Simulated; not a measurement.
Reaction (cleavage of the Ge–Si bond): `[CH3][GeH]([SiH3])[SH]` + HCl → `[CH3][GeH]([SH])[Cl]` + SiH₄

Gas-phase electronic energies from the program, PBE0-D4/def2-TZVP geometries. CCSD(T)/CBS adds triple-zeta CCSD(T) − MP2 to the extrapolated MP2 energy (def2 sets, frozen cores). This one scheme is used for every species. Functionals use def2-TZVPP. B3LYP here is the variant with VWN-RPA as its local correlation; programs differ in this. For Ge outer-core shells are correlated without core-valence functions, which leaves a few kJ/mol of doubt a bond. Scalar relativity is left out up to krypton. Each species was taken in one conformer, which may not be the lowest.

CCSD(T)/CBS gives -66.2 kJ/mol.

Task: Another level gave -73.3 kJ/mol. Which?
A. PBE0/def2-TZVPP
B. HF/def2-TZVPP
C. B3LYP/def2-TZVPP
D. CCSD/def2-TZVPP

Result: C. B3LYP -73.3, PBE0 -64.6, CCSD/def2-TZVPP -69.0, HF/def2-TZVPP -91.6 kJ/mol.

Largest T1 diagnostic among the species: 0.011.

In def2-TZVPP, CCSD(T) changes the Hartree–Fock value by +24.0 kJ/mol (the triples alone add +1.4 kJ/mol) and MP2 changes it by +18.5 kJ/mol. The D4 term adds +3.5 kJ/mol with B3LYP and +2.3 kJ/mol with PBE0; it sums over pairs of atoms, weighted by their polarisabilities, and B3LYP, whose exchange is more repulsive, gets the larger term. From PBE to PBE0 (25 % exact exchange), in def2-TZVPP and without D4, ΔE moves by −3.5 kJ/mol.

CCSD(T)/CBS has its own doubt, a few kJ/mol and more with outer-core shells, so smaller differences from it don't rank the levels.

Wall-clock times of runs on species here (2 to 12 atoms): CCSD(T)/def2-TZVPP single point (4 runs), 0.25 s to 3.3 min each on 2 to 4 threads, plus one NVIDIA H100 GPU for one of the runs; PBE0-D4/def2-TZVP vibrational analysis (3 runs), 1.5 to 33 s each on 2 threads, plus one NVIDIA H100 GPU for one of the runs. They ran on AMD EPYC 7R13 or AMD EPYC 7R43 (where recorded). Some hosts and some GPUs were shared with other jobs. The program was a development build.
